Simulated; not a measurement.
Task: Isoelectronic series with 6 electrons, all held in the configuration [He] 2s2 2p2, which need not be the ground one along the series. Method: Dirac Kohn-Sham, PBE, spin-unpolarised, spherical densities, finite nucleus; open shells fill j = l - 1/2 first; Fermi nuclear charge, rms radius of each element as measured or else 0.836 A^(1/3) + 0.57 fm; computed with a radial shooting solver on a logarithmic mesh with Libxc functionals. Total energies (hartree) and orbital eigenvalues (eV) (* marks an orbital that is empty in some or all of the ions):

| ion | E (hartree) | 2p3/2* | 2p1/2 | 2s1/2 | 1s1/2 |
|---|---|---|---|---|---|
| Pt72+ | -9793.3779 | -18828.17 | -20709.86 | -21031.59 | -86557.99 |
| Hg74+ | -10371.4101 | -19879.84 | -21995.67 | -22331.06 | -91656.41 |
| Pb76+ | -10972.3165 | -20961.63 | -23335.85 | -23685.31 | -96951.31 |
| Po78+ | -11596.9721 | -22073.72 | -24732.83 | -25096.64 | -102449.4 |
| Rn80+ | -12246.2523 | -23216.28 | -26189.24 | -26567.41 | -108157.3 |
| Ra82+ | -12921.6397 | -24389.48 | -27708.05 | -28101.19 | -114087.8 |
| Th84+ | -13624.0166 | -25593.52 | -29292.43 | -29700.51 | -120246.7 |
| U86+ | -14354.7357 | -26828.59 | -30945.94 | -31368.84 | -126644.8 |
| Cm90+ | -15908.3032 | -29392.54 | -34476.79 | -34930.37 | -140217.3 |
| Cf92+ | -16733.8520 | -30721.85 | -36363.32 | -36831.00 | -147410.2 |
| Fm94+ | -17594.4598 | -32083.00 | -38337.72 | -38818.14 | -154893.8 |
| No96+ | -18492.6647 | -33476.19 | -40406.27 | -40898.21 | -162688.5 |
| Rf98+ | -19430.1226 | -34901.65 | -42575.81 | -43075.84 | -170804.4 |
| Sg100+ | -20410.5045 | -36359.58 | -44854.57 | -45360.11 | -179271.9 |
| Hs102+ | -21436.6301 | -37850.20 | -47251.66 | -47758.41 | -188111.2 |
| Ds104+ | -22509.6704 | -39373.84 | -49776.74 | -50274.38 | -197323.8 |
| Cn106+ | -23636.5608 | -40930.59 | -52443.05 | -52924.81 | -206970.1 |

Estimate the row of Pu88+.

Result: E (hartree) -15115.4315; 2p3/2* -28094.87; 2p1/2 -32672.55; 2s1/2 -33110.33; 1s1/2 -133295.4.

Cost: 18 timed runs behind this needed 0.03 to 0.07 s of wall time each (median 0.04 s), on one thread (processor not recorded).
